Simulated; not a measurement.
Results of a calculation; reference values are marked as such.
Np LXXVIII, configuration [Ne] 3s2 3p4. Code: a radial shooting solver on a logarithmic mesh with Libxc functionals. Model: Dirac Kohn-Sham, LB94 model potential, spin-unpolarised, spherical densities, finite nucleus; open shells fill j = l - 1/2 first; Fermi nuclear charge, rms radius 5.7436 fm.

Unscreened Slater integrals over Kohn-Sham orbitals (eV). Large and small components are both included.

\begin{tabular}{lr}
integral & value \\ \hline
F0(3p3/2,3p3/2) & 172.48 \\
F2(3p3/2,3p3/2) & 84.972 \\
F0(3p3/2,3p1/2) & 182.01 \\
G2(3p3/2,3p1/2) & 83.399 \\
F0(3p3/2,3s1/2) & 175.79 \\
G1(3p3/2,3s1/2) & 112.44 \\
F0(3p3/2,2p3/2) & 228.40 \\
F2(3p3/2,2p3/2) & 61.151 \\
G0(3p3/2,2p3/2) & 24.866 \\
G2(3p3/2,2p3/2) & 27.214 \\
F0(3p1/2,3p1/2) & 194.27 \\
F0(3p1/2,3s1/2) & 186.15 \\
G1(3p1/2,3s1/2) & 112.44 \\
F0(3p1/2,2p3/2) & 251.56 \\
G2(3p1/2,2p3/2) & 28.191 \\
F0(3s1/2,3s1/2) & 179.83 \\
F0(3s1/2,2p3/2) & 233.61 \\
G1(3s1/2,2p3/2) & 24.392 \\
F0(2p3/2,2p3/2) & 454.54 \\
F2(2p3/2,2p3/2) & 215.87 \\
\end{tabular}

Cost: the run behind this took 0.11 s on one thread (processor not recorded).
